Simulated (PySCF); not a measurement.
Al(H)2(OH)(OH2) (AlH₅O₂), SMILES O.[AlH2][OH] (of its parts, which are bonded in the computed structure), neutral, multiplicity 1. The structure is a stationary point at r2SCAN-D4/def2-TZVP.

Calculation: r2SCAN-D4/def2-TZVP in PySCF.

Harmonic wavenumbers (cm⁻¹): 165, 227, 286, 394, 406, 474, 634, 654, 681, 729, 774, 834, 1599, 1874, 1900, 3613, 3811, 3917. Rotational constants (GHz): 13.20, 7.619, 5.300; symmetry number 1.

### Question
Work out the zero-point energy and the ideal-gas rigid-rotor harmonic-oscillator thermochemistry at 298.15 K and 1 atm.

### Answer
ZPE = ½ Σ hcν = ½ × 22970 cm⁻¹ = 32.84 kcal/mol. H − E(el) = 37.15 kcal/mol. Entropy in cal/(mol K): translation 38.39, rotation 23.92, vibration 10.34, total 72.64. G − E(el) = 15.49 kcal/mol. Cp = 22.49 cal/(mol K).
